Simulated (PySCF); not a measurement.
Ionisation energy along the 10-electron series

Calculated with PySCF 2.14 and a two-component X2C-1e Hamiltonian (Gaussian nucleus, no Breit or QED terms), each ion in its own even-tempered basis scaled to its charge; GMP2 freezes nothing and drops the highest virtual spinors. Values in eV. NIST values: (m) measured, (s) semi-empirical, (t) theoretical.

```json
{"ion": "Bi⁷³⁺", "configuration": "[Ne]", "GHF (spin-free)": "20809.5", "GMP2 (spin-free)": "20811.2", "GHF (screened spin-orbit)": "20150.8", "GMP2 (screened spin-orbit)": "20152.5", "NIST": "20130 ± 90 (t)"}
{"ion": "Po⁷⁴⁺", "configuration": "[Ne]", "GHF (spin-free)": "21385.2", "GMP2 (spin-free)": "21386.9", "GHF (screened spin-orbit)": "20691.6", "GMP2 (screened spin-orbit)": "20693.3", "NIST": "20670 ± 90 (t)"}
{"ion": "At⁷⁵⁺", "configuration": "[Ne]", "GHF (spin-free)": "21969.8", "GMP2 (spin-free)": "21971.6", "GHF (screened spin-orbit)": "21240.0", "GMP2 (screened spin-orbit)": "21241.7", "NIST": "21210 ± 100 (t)"}
```

Between Z = 83 and Z = 85 the GMP2 (screened spin-orbit) value grows as Z to the power 2.21.
